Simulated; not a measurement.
Values are calculated unless marked as measured or tabulated.
Cm, configuration [Rn] 5f7.5 6d1 7s1.5 (fractional occupations, a model configuration). Level of theory: scalar-relativistic Kohn-Sham, PBE, spin-unpolarised, spherical densities, point nucleus (a radial shooting solver on a logarithmic mesh with Libxc functionals).

Unscreened Slater integrals over Kohn-Sham orbitals (cm^-1).

\begin{tabular}{lr}
integral & value \\ \hline
F0(6d,6d) & 57131 \\
F2(6d,6d) & 27627 \\
F4(6d,6d) & 17581 \\
F0(6d,7s) & 52638 \\
G2(6d,7s) & 22331 \\
F0(6d,5f) & 75744 \\
F2(6d,5f) & 20820 \\
F4(6d,5f) & 10520 \\
G1(6d,5f) & 12456 \\
G3(6d,5f) & 8757.9 \\
G5(6d,5f) & 6439.0 \\
F0(6d,6p) & 73237 \\
F2(6d,6p) & 29238 \\
G1(6d,6p) & 29132 \\
G3(6d,6p) & 17949 \\
F0(7s,7s) & 50127 \\
F0(7s,5f) & 63913 \\
G3(7s,5f) & 3615.1 \\
F0(7s,6p) & 62363 \\
G1(7s,6p) & 5757.8 \\
F0(5f,5f) & 159830 \\
F2(5f,5f) & 77827 \\
F4(5f,5f) & 50340 \\
F6(5f,5f) & 36795 \\
F0(5f,6p) & 129820 \\
F2(5f,6p) & 57638 \\
G2(5f,6p) & 39420 \\
G4(5f,6p) & 28682 \\
F0(6p,6p) & 116280 \\
F2(6p,6p) & 63302 \\
\end{tabular}

Derived for the open shells (J is the average intra-shell exchange parameter used in DFT+U). 5f: F4/F2 = 0.647, F6/F2 = 0.473, J = (286 F2 + 195 F4 + 250 F6)/6435 = 6414 cm^-1. 6d: Racah B = F2/49 - 5 F4/441 = 364.5 cm^-1, C = 35 F4/441 = 1395 cm^-1, C/B = 3.83, F4/F2 = 0.636, J = (F2 + F4)/14 = 3229 cm^-1.

Timing: the run behind this took 0.32 s (wall time) on one thread (processor not recorded).
